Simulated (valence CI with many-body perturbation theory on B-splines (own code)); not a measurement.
The numbers below are computed, except where a source is named.
**Lv75+ in three bases**

Method: valence CI with perturbative core correlation (CI+MBPT): five valence electrons over a frozen Dirac-Fock core [Kr], radial functions for each j: 7 s, 7 p, 8 d, 6 f, 4 g, 1 h, with the one-electron correlation potential Σ1 (screened to all orders), the two-electron term Σ2, the three-electron term Σ3, Breit, model QED; selected single and double excitations, second order for the rest, scaled by the run's own slope (own B-spline code, finite nucleus).

No measured spectrum was set against this ion. As an estimate, large intervals hold to a few tenths of a per cent, small ones and those within an open d or f shell to about a per cent. The list stops below the first excitations out of the core. Only levels of the ground parity were solved; by the run's estimate the other parity begins above the list, which can be wrong where configurations are misplaced. The start configuration was taken from a lighter ion of the sequence.

The reference run has the lowest level (4d3/2^4 4d5/2) J=5/2 and an ionisation energy of 5890.36 eV. Its largest variational space holds 20000 state functions.

Levels are named by their leading jj configuration (3d3/2^4 stands for four electrons in 3d with j = 3/2), which in mixed levels can hold well under half, so a name can repeat and another be missing. Letters in brackets count levels of one name in rising energy.

Changed runs:
A. basis 6 s, 6 p, 5 d, 5 f, 1 g
B. basis 5 s, 5 p, 4 d, 4 f

Excitation energies of the reference run in cm⁻¹, and shifts in cm⁻¹:

```tsv
Level	Reference	A	B
(4d3/2^3 4d5/2^2) J=5/2 [a]	1427550	-312	-801
(4d3/2^3 4d5/2^2) J=7/2 [a]	1491580	-153	+40
(4d3/2^3 4d5/2^2) J=11/2	1502730	-26	+75
(4d3/2^3 4d5/2^2) J=3/2 [a]	1504290	-143	-1.6
(4d3/2^3 4d5/2^2) J=9/2	1536020	-67	+571
(4d3/2^3 4d5/2^2) J=5/2 [b]	1561160	-20	+1005
(4d3/2^3 4d5/2^2) J=7/2 [b]	1583090	+11	+1041
(4d3/2^3 4d5/2^2) J=1/2	1594790	-27	+1269
(4d3/2^3 4d5/2^2) J=3/2 [b]	1701470	+147	+1855
Ionisation energy (eV)	5890.36	-0.08	-0.24
```

Time and hardware: 3 timed runs behind this took 28 to 56 s of wall time each, on one thread of Arm Neoverse V2. The hosts were shared, so the times are rough.
